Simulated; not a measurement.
Au(NCMe)F (C₂H₃AuFN), 8 atoms. Hardware: 4 threads of Arm Neoverse V2 on a shared host.

In the def2 sets Au takes a core potential; there is no spin–orbit coupling. Correlated methods freeze 4 core orbitals; core or outer-core shells of Au are correlated, in sets that lack core-valence functions.

(1) How many basis functions does each of these runs have, and roughly what does it cost? CCSD(T)/def2-TZVP, charge 0 singlet, energy, from earlier orbitals; PBE0-D4/def2-TZVP, charge 1 doublet at the geometry of the charge 0 singlet, energy, from earlier orbitals; r2SCAN-D4/def2-TZVPD, charge -1 doublet at the geometry of the charge 0 singlet, energy, from earlier orbitals; PBE0-D4/def2-SVP, charge 1 doublet at the geometry of the charge 0 singlet, energy with a search over starts; PBE-D4/def2-TZVP, charge 0 singlet, energy, from earlier orbitals; PBE0-D4/def2-SVP, charge 0 singlet, energy, from earlier orbitals; LDA (SPW92)/def2-TZVP, charge 0 singlet, energy, from earlier orbitals; B3LYP-D4/def2-TZVP, charge 0 singlet, energy, from earlier orbitals; PBE0-D4/def2-TZVP, charge 0 singlet, energy, from earlier orbitals; PBE0-D4/def2-TZVPD, charge -1 doublet at the geometry of the charge 0 singlet, energy, from earlier orbitals; PBE0-D4/def2-TZVPD, charge -1 doublet, energy, from earlier orbitals; PBE-D4/def2-TZVPD, charge 0 singlet, energy, from earlier orbitals.

Results:

(1) Other jobs shared the machine, so times can vary by a factor of up to 3. A dash marks memory too small to be measured apart from the calling script's.

```tsv
run	functions	fitting or Cholesky vectors	wall time	peak host memory (GiB)
LDA (SPW92)/def2-TZVP, charge 0 singlet, energy, from earlier orbitals	182	1161	0.9 s	–
PBE0-D4/def2-SVP, charge 0 singlet, energy, from earlier orbitals	103	1172	1.1 s	–
PBE-D4/def2-TZVP, charge 0 singlet, energy, from earlier orbitals	182	1161	1.5 s	–
PBE0-D4/def2-TZVP, charge 0 singlet, energy, from earlier orbitals	182	1214	2 s	–
B3LYP-D4/def2-TZVP, charge 0 singlet, energy, from earlier orbitals	182	1193	2 s	–
PBE-D4/def2-TZVPD, charge 0 singlet, energy, from earlier orbitals	221	1245	2.3 s	–
PBE0-D4/def2-TZVPD, charge -1 doublet, energy, from earlier orbitals	221	1288	6 s	0.68
PBE0-D4/def2-TZVP, charge 1 doublet at the geometry of the charge 0 singlet, energy, from earlier orbitals	182	1214	22 s	0.72
PBE0-D4/def2-TZVPD, charge -1 doublet at the geometry of the charge 0 singlet, energy, from earlier orbitals	221	1608	22 s	0.75
r2SCAN-D4/def2-TZVPD, charge -1 doublet at the geometry of the charge 0 singlet, energy, from earlier orbitals	221	1604	45 s	0.67
PBE0-D4/def2-SVP, charge 1 doublet at the geometry of the charge 0 singlet, energy with a search over starts	103	1044	69 s	–
CCSD(T)/def2-TZVP, charge 0 singlet, energy, from earlier orbitals	182	1320	1.9 min	2.5
```
